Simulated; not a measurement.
CH7BOSi can be A, `BOC[SiH3]`, or B, `CB(O)[SiH3]`.

Program: an electronic-structure code. Geometries: PBE0-D4/def2-TZVP. ΔE: electronic, gas phase. CBS: MP2 limit from def2 TZ/QZ plus the TZ coupled-cluster correction, frozen cores. Functionals use def2-TZVPP. B3LYP here is the variant with VWN-RPA as its local correlation; programs differ in this. Each species was taken in one conformer, which may not be the lowest.

(1) Which isomer does CCSD(T)/CBS put lower? Give the gap. (Estimate.)

(2) Give E(B) − E(A) in kJ/mol with B3LYP, HF/def2-TZVPP, CCSD/def2-TZVPP, MP2/def2-TZVPP, B2PLYP, PBE-D4, PBE0-D4. (An estimate is asked.)

(3) Does the order hold for the free energy at 298.15 K (harmonic terms from PBE0-D4)? (Estimate.)

Largest T1 diagnostic: 0.014.

## Answers

(1) The calculation gave: B, by 97.3 kJ/mol.

(2) Computed: B3LYP -92.0, HF/def2-TZVPP -79.7, CCSD/def2-TZVPP -94.9, MP2/def2-TZVPP -96.5, B2PLYP -92.4, PBE-D4 -106.6, PBE0-D4 -106.1. None reverses the order clearly.

(3) The program gave: Yes: G(B) − G(A) = -96.1 kJ/mol, for one conformer each. Modes under 60 cm⁻¹, often nearly free rotors, make the harmonic entropy too high.

In def2-TZVPP, CCSD(T) changes the Hartree–Fock value by −16.3 kJ/mol (the triples alone add −1.1 kJ/mol) and MP2 changes it by −16.8 kJ/mol. At CCSD(T), def2-SVP lies +4.4 kJ/mol from the extrapolated value and def2-TZVPP +1.3 kJ/mol.

Wall-clock times of runs on species here (11 atoms): PBE-D4/def2-TZVPP single point (2 runs), 3.5 to 3.7 s each; CCSD(T)/def2-SVP single point (2 runs), 4.2 to 5.5 s each; PBE0-D4/def2-TZVP relaxation (2 runs), 38 to 63 s each; CCSD(T)/def2-TZVPP single point (2 runs), 4.9 to 7.7 min each. They ran on 2 threads of Arm Neoverse V1 or Intel Xeon Platinum 8259CL. The hosts were shared with other jobs. The program was a development build.
